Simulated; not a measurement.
Consider the formal exchange of groups at a Ga–Si bond: `S[SiH2][GaH][I]` + `CCCCF` → `F[CH2][GaH][I]` + `CCC[SiH2]S`.

Isolated molecules relaxed with PBE0-D4/def2-TZVP; ΔE leaves out vibrations. CCSD(T)/CBS is the MP2 limit (def2-TZVPP, def2-QZVPP) plus CCSD(T) − MP2 in def2-TZVPP, frozen cores. DFT in def2-TZVPP. B3LYP here is the variant with VWN-RPA as its local correlation; programs differ in this. def2 core potentials past Kr. For Ga, I outer-core shells are correlated without core-valence functions, which leaves a few kJ/mol of doubt a bond. Scalar relativity is left out up to krypton. Each species was taken in one conformer, which may not be the lowest.

```
             level  ΔE (kcal/mol)  difference from CCSD(T)/CBS
         r2SCAN-D4            7.2                          0.3
           PBE0-D4            8.6                          1.7
          B3LYP-D4            7.3                          0.4
           ωB97X-V            6.7                         -0.2
     HF/def2-TZVPP            6.9                          0.0
    MP2/def2-TZVPP            5.8                         -1.1
   CCSD/def2-TZVPP            6.7                         -0.2
CCSD(T)/def2-TZVPP            6.8                         -0.1
     HF/def2-QZVPP            6.6                         -0.3
SCS-MP2/def2-QZVPP            5.7                         -1.2
       CCSD(T)/CBS            6.9                            0
```

Largest T1 diagnostic among the species: 0.012.

CCSD(T)/CBS has its own doubt, a few kJ/mol and more with outer-core shells, so smaller differences from it don't rank the levels.

Wall times of runs on species here (7 to 15 atoms): PBE0-D4/def2-TZVPP single point (4 runs), 2 to 3.3 s each on 2 to 4 threads, plus one NVIDIA H100 GPU for one of the runs; PBE0-D4/def2-TZVP vibrational analysis (3 runs), 93 s to 3.5 min each on 4 threads. They ran on various AMD EPYC, Arm Neoverse and Intel Xeon processors. The hosts and some GPUs were shared, so the times are rough. The program was a development build.
